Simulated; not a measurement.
All-electron atom: Rf IV in [Rn] 5f14 6d0.5 7s0.5 (fractional occupations, a model configuration). Method: scalar-relativistic Kohn-Sham, PBE, spin-polarised, spherical densities, point nucleus; open shells are filled with parallel spins first (spin-orbit coupling, left out, can overturn this in heavy ions); computed with a radial shooting solver on a logarithmic mesh with Libxc functionals.

Local quantities along the radius. ELF = 1/(1 + alpha^2) is the electron localisation function; alpha = (tau - tau_W)/tau_unif compares the Pauli kinetic energy density with that of the uniform gas (summed over spins); 4 pi r^2 rho is in e/bohr. tau is taken from the large components.

r (bohr)     ELF    alpha  4 pi r^2 rho
0.00066    1.000  0.01421         28.04
0.0009017  1.000  0.01721         39.92
0.001222   1.000  0.02147         55.28
0.00167    0.999  0.02819         75.23
0.002281   0.998  0.03934         98.82
0.003116   0.996  0.05946         123.7
0.004257   0.990  0.09946         145.3
0.005769   0.967   0.1847         157.0
0.007882   0.866   0.3927         154.8
0.01077    0.576   0.8573         141.9
0.01471    0.342    1.388         135.2
0.0201     0.434    1.143         155.4
0.02724    0.685   0.6777         195.4
0.03721    0.736   0.5985         211.6
0.05083    0.477    1.047         181.2
0.06945    0.380    1.276         172.7
0.09412    0.662   0.7140         207.3
0.1286     0.583   0.8455         179.3
0.1757     0.338    1.399         137.4
0.24       0.677   0.6908         159.0
0.3278     0.563   0.8815         107.2
0.4443     0.312    1.484         59.79
0.607      0.639   0.7514         58.38
0.8293     0.518   0.9652         38.69
1.133      0.485    1.031         20.98
1.548      0.496    1.008         9.434
2.098      0.262    1.680         2.796
2.866      0.127    2.626        0.6009
3.915      0.122    2.679        0.1071
5.348      0.019    7.133      0.008130
7.307      0.000    82.01     0.0001277

On this mesh the ELF has minima near r = 0.015, 0.059, 0.18, 0.44 bohr, which separate the shells, and maxima near 0.032 (0.75), 0.11 (0.69), 0.28 (0.70), 0.61 (0.64), 1.3 (0.52), 3.4 (0.13).

The run behind this took 0.4 s of wall time on one thread of Arm Neoverse V2. The host was shared, so the time is rough.
